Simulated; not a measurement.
Question: Coherent X-ray form factor from a spherical all-electron density. Calculated with a radial shooting solver on a logarithmic mesh with Libxc functionals: scalar-relativistic Kohn-Sham, exchange-only LDA, spin-polarised, spherical densities, point nucleus.

| sin(theta)/lambda (1/angstrom) | f0 (electrons) |
|---|---|
| 0.05 | 64.867 |
| 0.1 | 64.471 |
| 0.15 | 63.821 |
| 0.2 | 62.932 |
| 0.25 | 61.823 |
| 0.3 | 60.518 |
| 0.4 | 57.427 |
| 0.5 | 53.884 |
| 0.6 | 50.111 |
| 0.8 | 42.597 |
| 1 | 35.871 |
| 1.25 | 29.051 |
| 1.5 | 23.913 |
| 2 | 17.514 |

The species is in the configuration that NIST lists as its ground one. Which atom or ion scatters so?

Answer: The uranium ion U27+, [Kr] 4d10 4f14 5s2 5p3. Extrapolating in s^2 from the first two rows gives f0(0) = 65.0, near the electron count 65; among species with that count, the fall with angle is slower the higher Z, and the table is that of Z = 92.

Timing: the calculation behind this took 0.45 s (wall time) on one thread (processor not recorded).
